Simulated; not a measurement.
Values are calculated unless marked as measured or tabulated.
Trend from Ne to Rn: ionisation energy by Delta-SCF between NIST ground configurations, and size. Level of theory: Dirac Kohn-Sham, PBE, spin-unpolarised, spherical densities, finite nucleus; open shells fill j = l - 1/2 first; Fermi nuclear charge, rms radius of each element as measured or else 0.836 A^(1/3) + 0.57 fm (a radial shooting solver on a logarithmic mesh with Libxc functionals).

species  configuration  IE (eV)  NIST (eV)  kind  outermost  <r> outermost (bohr)
Ne                [Ne]   22.436     21.565  exp.      2p3/2                 0.983
Ar                [Ar]   15.992     15.760  exp.      3p3/2                  1.67
Kr                [Kr]   14.058     14.000  exp.      4p3/2                  1.96
Xe                [Xe]   12.110     12.130  exp.      5p3/2                  2.35
Rn                [Rn]   10.694     10.749  exp.      6p3/2                  2.60

Reference values: NIST Atomic Spectra Database (exp. = measured, semi-emp. = semi-empirical, theory = theoretical value adopted there). Spin polarisation and multiplet splitting are left out, so open shells lie too high by an amount that depends on their filling.

Beside tabulated values, note that spin-unpolarised runs miss the spin-polarisation part of the exchange energy of open shells.

Run times: 10 timed runs behind this took 0.05 to 0.19 s of wall time each (median 0.11 s), on one thread (processor not recorded).
